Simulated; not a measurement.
Relaxations of different proposals for one formula. Ge2H8Si, drawn as [GeH3][SiH2][GeH3]. Multiplicity 1 throughout.

Start A:

```xyz
11

Ge     1.5465     0.8936     0.7000
Si    -0.0812    -0.7476     0.6331
Ge    -1.4849    -0.3515    -1.1614
H      2.9455     0.2394     0.5691
H      1.3224     1.8844    -0.4707
H      1.4506     1.6547     2.0468
H     -0.8590    -0.7188     1.8805
H      0.5550    -2.0640     0.4774
H     -2.1500     1.0384    -0.9936
H     -2.5806    -1.4469    -1.2054
H     -0.6642    -0.3816    -2.4759
```
Charge 0, spin multiplicity 1.

Method: PBE-D3(BJ)/def2-TZVP, restricted.

|  | start | first stationary point | final structure | point group; torsions H4-Ge1-Si2-Ge3, Ge1-Si2-Ge3-H9 (°) | ΔE (kcal/mol) |
|---|---|---|---|---|---|
| A | torsions set: H4-Ge1-Si2-Ge3 = -120 deg, Ge1-Si2-Ge3-H9 = -60 deg | first-order saddle (Cs; mode on H; against the end: another conformation, Ge–Si–Ge–H torsions 0/59/60/120/180° against 59/60/179/180°) | same bonds | C2v; 180, -59 | 0.0 |
| B | torsions set: H4-Ge1-Si2-Ge3 = 180 deg, Ge1-Si2-Ge3-H9 = 60 deg | minimum | same bonds | C2v; -180, 60 | 0.0 |
| C | torsions set: H4-Ge1-Si2-Ge3 = 180 deg, Ge1-Si2-Ge3-H9 = 0 deg | first-order saddle (Cs; mode on H; against the end: another conformation, Ge–Si–Ge–H torsions 0/59/120/180° against 59/60/179/180°) | same bonds | C2v; -179, -60 | 0.0 |
| D | flat 2D drawing with 0.05 A of noise | minimum | same bonds | C2v; -180, -180 | 0.0 |
| E | torsions set: H4-Ge1-Si2-Ge3 = -120 deg, Ge1-Si2-Ge3-H9 = 60 deg | first-order saddle (Cs; mode on H; against the end: another conformation, Ge–Si–Ge–H torsions 0/59/60/120/180° against 59/60/180°) | same bonds | C2v; 180, 60 | 0.0 |
| F | torsions set: H4-Ge1-Si2-Ge3 = 120 deg, Ge1-Si2-Ge3-H9 = -120 deg | saddle of order 2 (C2v; mode on H; against the end: another conformation, Ge–Si–Ge–H torsions 0/120° against 59/60/180°) | same bonds | C2v; 60, -59 | 0.0 |
| G | torsions set: H4-Ge1-Si2-Ge3 = -120 deg, Ge1-Si2-Ge3-H9 = 0 deg | saddle of order 2 (C2v; mode on H; against the end: another conformation, Ge–Si–Ge–H torsions 0/120° against 60/180°) | same bonds | C2v; -180, 60 | 0.0 |
| H | force-field geometry of the drawing | minimum | same bonds | C2v; -180, 60 | 0.0 |
| I | flat 2D drawing taken as the geometry | saddle of order 2 (C2v; mode on H; against the end: another conformation, Ge–Si–Ge–H torsions 0/120° against 60/180°) | same bonds | C2v; 60, -60 | 0.0 |
| J | torsions set: H4-Ge1-Si2-Ge3 = 0 deg, Ge1-Si2-Ge3-H9 = -60 deg | first-order saddle (Cs; mode on H; against the end: another conformation, Ge–Si–Ge–H torsions 0/59/60/120/180° against 59/60/179/180°) | same bonds | C2v; -60, -59 | 0.0 |

A symmetric start tends to keep its symmetry and may stop on a saddle point; such points were followed down their imaginary modes. ΔE is the electronic energy of the final structure above the lowest one found. Bonds are judged by distance (1.2 times the sum of covalent radii, 1.32 for bridging hydrogen, 1.5 where pieces are held stiffly; atoms across a flat four-ring of two O, N, S or halogen bridges, and doubly bridged s-block atoms, are not joined). These are local relaxations, not a global search.
